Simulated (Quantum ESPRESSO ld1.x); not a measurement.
Species: the francium ion Fr16+. Configuration: [Xe] 4f14 5d3.

Calculated with ld1.x of Quantum ESPRESSO 7.5: non-relativistic Kohn-Sham, LDA (Slater exchange, VWN5 correlation), spin-unpolarised, spherical densities, point nucleus; relativity is left out, which matters for an element this heavy.

Energy parts (hartree):
| part | energy |
|---|---|
| total | -22386.8017 |
| kinetic | 22380.6877 |
| electron-nucleus | -52368.5030 |
| Hartree | 7977.7826 |
| exchange-correlation | -376.7689 |

Orbitals (lengths in bohr, moments of r in powers of bohr; <r^-3> diverges for s and p1/2; r(90%) holds 90 % of the orbital's charge):
| orbital | occ. | eigenvalue (hartree) | <r^2> | r(90%) | <1/r> | <r^-3> |
|---|---|---|---|---|---|---|
| 1s | 2 | -3294.9251 | 0.0004043 | 0.0309 | 86.40 | - |
| 2s | 2 | -573.3467 | 0.006236 | 0.112 | 20.44 | - |
| 2p | 6 | -554.0503 | 0.004584 | 0.0992 | 20.48 | 23610 |
| 3s | 2 | -149.3776 | 0.03793 | 0.266 | 8.000 | - |
| 3p | 6 | -140.0373 | 0.03470 | 0.258 | 7.964 | 5273 |
| 3d | 10 | -122.5536 | 0.02640 | 0.232 | 7.910 | 953.2 |
| 4s | 2 | -44.0575 | 0.1740 | 0.560 | 3.583 | - |
| 4p | 6 | -39.8436 | 0.1756 | 0.567 | 3.506 | 1325 |
| 4d | 10 | -32.0082 | 0.1770 | 0.580 | 3.349 | 217.6 |
| 4f | 14 | -21.2399 | 0.1737 | 0.598 | 3.091 | 53.66 |
| 5s | 2 | -16.9121 | 0.7099 | 1.12 | 1.695 | - |
| 5p | 6 | -15.2727 | 0.7654 | 1.17 | 1.621 | 335.9 |
| 5d | 3 | -12.3777 | 0.9051 | 1.28 | 1.468 | 49.25 |
| 6s | 0 | -8.8062 | 2.240 | 1.96 | 0.9474 | - |
| 6p | 0 | -8.1036 | 2.453 | 2.05 | 0.9061 | 124.5 |

The highest occupied level is 5d at -336.81 eV. For comparison, the ionisation energy in NIST's Atomic Spectra Database is 349 eV (theoretical). In exact Kohn-Sham theory the highest level is minus the ionisation energy, but local and semilocal functionals leave it too shallow, through self-interaction and a potential that decays too fast; potentials with the right tail come closer. Virial ratio -V/T = 2.00027. Summed over all electrons, <r^2> = 14.92 bohr^2, which gives a Langevin (diamagnetic) susceptibility term of -11.8 x 10^-6 cm^3/mol.

Beside tabulated values, note that spin-unpolarised runs miss the spin-polarisation part of the exchange energy of open shells.

Time and hardware: the run behind this took 1.2 s (wall time) on one thread (processor not recorded).
